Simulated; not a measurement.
Consider the formal exchange of groups at a Ge–Si bond: `[SiH3][GeH2][SH]` + `N=CF` → `N=[CH][GeH2][SH]` + `F[SiH3]`.

Isolated molecules relaxed with PBE0-D4/def2-TZVP; ΔE leaves out vibrations. CCSD(T)/CBS adds triple-zeta CCSD(T) − MP2 to the extrapolated MP2 energy (def2 sets, frozen cores). This one scheme is used for every species. For Ge outer-core shells are correlated without core-valence functions, which leaves a few kJ/mol of doubt a bond. Scalar relativity is left out up to krypton. Each species was taken in one conformer, which may not be the lowest.

| species | CCSD(T)/CBS(def2) energy (Eh) |
| --- | --- |
| `[SiH3][GeH2][SH]` | -2766.58811 |
| `N=CF` | -193.72220 |
| `N=[CH][GeH2][SH]` | -2569.63631 |
| `F[SiH3]` | -390.72345 |

Q: Work out ΔE.

A: ΔE = (-2569.63631) + (-390.72345) − (-2766.58811) − (-193.72220) = -0.04945 Eh = -31.0 kcal/mol.

Largest T1 diagnostic among the species: 0.013.

From PBE to PBE0 (25 % exact exchange), in def2-TZVPP and without D4, ΔE moves by −1.6 kcal/mol.

Wall-clock times of runs on species here: CCSD(T)/def2-TZVPP single point (4 runs), 1.4 s to 1.9 min each. They ran on 2 to 4 threads of various Arm Neoverse and Intel Xeon processors (where recorded). Some shared hosts; development build.
